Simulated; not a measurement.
All-electron atom: neutral californium in [Rn] 5f10 7s2.

Method: scalar-relativistic Kohn-Sham, PBE, spin-polarised, spherical densities, finite nucleus; open shells are filled with parallel spins first (spin-orbit coupling, left out, can overturn this in heavy ions); Fermi nuclear charge, rms radius 5.84 fm (estimated from 0.836 A^(1/3) + 0.57 fm); computed with a radial shooting solver on a logarithmic mesh with Libxc functionals.

Energy parts (Ry):
| part | energy |
|---|---|
| total | -65826.0673 |
| kinetic | 79568.6068 |
| electron-nucleus | -168624.2014 |
| Hartree | 24289.4364 |
| exchange-correlation | -1059.9090 |

Orbitals (lengths in bohr, moments of r in powers of bohr; r(90%) holds 90 % of the orbital's charge):
orbital  occ.  eigenvalue (Ry)  r(90%)      <r^2>      <r>
1s down     1        -9958.034  0.0231  0.0002180  0.01240
1s up       1        -9958.034  0.0231  0.0002180  0.01240
2s up       1        -1908.567  0.0815   0.003227  0.05199
2s down     1        -1908.566  0.0815   0.003227  0.05199
2p up       3        -1548.445  0.0809   0.002991  0.04935
2p down     3        -1548.444  0.0809   0.002991  0.04935
3s up       1        -491.4945   0.198    0.02069   0.1343
3s down     1        -491.4572   0.198    0.02069   0.1343
3p up       3        -392.9609   0.210    0.02278   0.1400
3p down     3        -392.9214   0.210    0.02278   0.1400
3d up       5        -315.4918   0.198    0.01909   0.1278
3d down     5        -315.4607   0.198    0.01908   0.1278
4s up       1        -129.6819   0.413    0.09418   0.2889
4s down     1        -129.6583   0.413    0.09419   0.2890
4p up       3        -97.56754   0.453     0.1119   0.3140
4p down     3        -97.54814   0.453     0.1119   0.3140
4d up       5        -68.07352   0.479     0.1211   0.3247
4d down     5        -68.05177   0.479     0.1211   0.3246
4f up       7        -37.87283   0.485     0.1159   0.3156
4f down     7        -37.83751   0.485     0.1158   0.3156
5s up       1        -29.54214   0.831     0.3888   0.5899
5s down     1        -29.42864   0.830     0.3878   0.5891
5p up       3        -19.33504   0.948     0.5000   0.6676
5p down     3        -19.18884   0.946     0.4985   0.6665
5d up       5         -9.36874    1.12     0.6797   0.7737
5d down     5         -9.19650    1.12     0.6780   0.7726
6s up       1         -4.19020    1.85      1.890    1.300
6s down     1         -4.03481    1.86      1.914    1.308
6p up       3         -1.82444    2.40      3.079    1.650
6p down     3         -1.71545    2.44      3.169    1.673
5f up       7         -0.37192    1.92      1.769    1.187
7s up       1         -0.29796    5.81      17.40    3.907
7s down     1         -0.28402    5.94      18.21    3.996
5f down     3         -0.20863    2.03      1.960    1.230

The highest occupied level is 5f down at -2.839 eV. Spin moment in Bohr magnetons: 4.

The run behind this needed 0.36 s on one thread (processor not recorded).
